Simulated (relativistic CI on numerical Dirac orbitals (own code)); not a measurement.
**Level scheme of Th⁸⁰⁺**

These numbers are calculated, not measured: Dirac-Coulomb-Breit CI, KLI orbitals optimised for each configuration, model QED (radiative potential, 1s self-energy scaled to tabulated hydrogen-like ionisation energies), unscaled Slater integrals (own radial code, finite nucleus).

Configuration list (outside the closed core 1s2): 2s²2p⁶, 2s²2p⁵3s, 2s²2p⁵3p, 2s²2p⁵3d, 2s2p⁶3s, 2s2p⁶3p, 2s2p⁶3d, 2s²2p⁵4s, 2s²2p⁵4p, 2s²2p⁵4d, 2s²2p⁵4f, 2s²2p⁴3s², 2s²2p⁴3s3p, 2s²2p⁴3s3d, 2s²2p⁴3p², 2s2p⁶4s. Levels of other configurations are missing.

| No. | Configuration | Term | J | E (eV) | % | Lifetime (s) |
| --- | --- | --- | --- | --- | --- | --- |
| 1 | 2s²2p⁶ | ¹S | 0 | 0.0 | 100 |  |
| 2 | 2s²2p⁵3s | ³P° | 2 | 12318.8 | 100 | 3.70e-11 |
| 3 | 2s²2p⁵3s | ¹P° | 1 | 12330.2 | 66 | 2.36e-15 |
| 4 | 2s²2p⁵3p | ³P | 1 | 12525.5 | 50 | 3.13e-12 |
| 5 | 2s²2p⁵3p | ³D | 2 | 12526.1 | 50 | 3.17e-13 |
| 6 | 2s²2p⁵3p | ³D | 3 | 13503.1 | 100 | 8.66e-14 |
| 7 | 2s²2p⁵3p | ¹P | 1 | 13504.3 | 56 | 8.84e-14 |
| 8 | 2s²2p⁵3p | ³P | 2 | 13520.9 | 67 | 6.60e-14 |
| 9 | 2s²2p⁵3p | ¹S | 0 | 13597.4 | 64 | 6.85e-14 |
| 10 | 2s²2p⁵3d | ³P° | 0 | 13708.4 | 100 | 1.23e-13 |
| 11 | 2s²2p⁵3d | ³F° | 3 | 13718.5 | 54 | 1.19e-13 |
| 12 | 2s²2p⁵3d | ³P° | 1 | 13720.8 | 61 | 2.73e-15 |
| 13 | 2s²2p⁵3d | ³D° | 2 | 13730.9 | 54 | 1.16e-13 |
| 14 | 2s²2p⁵3d | ³F° | 4 | 13927.9 | 100 | 2.09e-12 |
| 15 | 2s²2p⁵3d | ¹D° | 2 | 13938.1 | 48 | 8.76e-13 |
| 16 | 2s²2p⁵3d | ³D° | 3 | 13950.7 | 71 | 1.96e-12 |
| 17 | 2s²2p⁵3d | ¹P° | 1 | 13985.8 | 62 | 1.56e-16 |
| 18 | 2s²2p⁵3s | ³P° | 0 | 15826.7 | 100 | 2.13e-12 |
| 19 | 2s²2p⁵3s | ³P° | 1 | 15830.0 | 66 | 9.24e-15 |
| 20 | 2s²2p⁵3p | ³D | 1 | 16023.9 | 74 | 2.05e-12 |
| 21 | 2s²2p⁵3p | ³P | 0 | 16093.8 | 64 | 6.29e-13 |
| 22 | 2s2p⁶3s | ³S | 1 | 16493.1 | 100 | 6.32e-15 |
| 23 | 2s2p⁶3s | ¹S | 0 | 16543.9 | 100 | 6.68e-15 |
| 24 | 2s2p⁶3p | ³P° | 1 | 16703.4 | 67 | 7.50e-16 |
| 25 | 2s2p⁶3p | ³P° | 0 | 16705.2 | 100 | 6.30e-15 |
| 26 | 2s²2p⁵3p | ³D | 2 | 17016.4 | 50 | 6.24e-14 |
| 27 | 2s²2p⁵3p | ³P | 1 | 17017.8 | 50 | 7.62e-14 |
| 28 | 2s²2p⁵3d | ³F° | 2 | 17227.3 | 75 | 1.11e-13 |
| 29 | 2s²2p⁵3d | ³D° | 1 | 17254.3 | 50 | 2.45e-16 |
| 30 | 2s²2p⁵3d | ³P° | 2 | 17446.0 | 47 | 5.09e-13 |

Energies count from the lowest computed level; ° marks odd parity; lifetimes are radiative, by E1, M1, E2, M2 decay to levels of this space only.

The mean weight of the leading LS term, summed over parents, in these 30 levels is 71 %, and that of the leading jj configuration (from the same eigenvectors) 100 %, so jj coupling describes them better and the LS labels are nominal.

At this charge energies of transitions that change n are usually good to better than 1 %, and those within a shell (Δn = 0) to a few per cent.

LS names give the leading component of a level, which can be under half, so a name can repeat, a term be missing and a line seem to break the LS rules.

The calculation behind this took 0.65 s of wall time on one thread (processor not recorded).
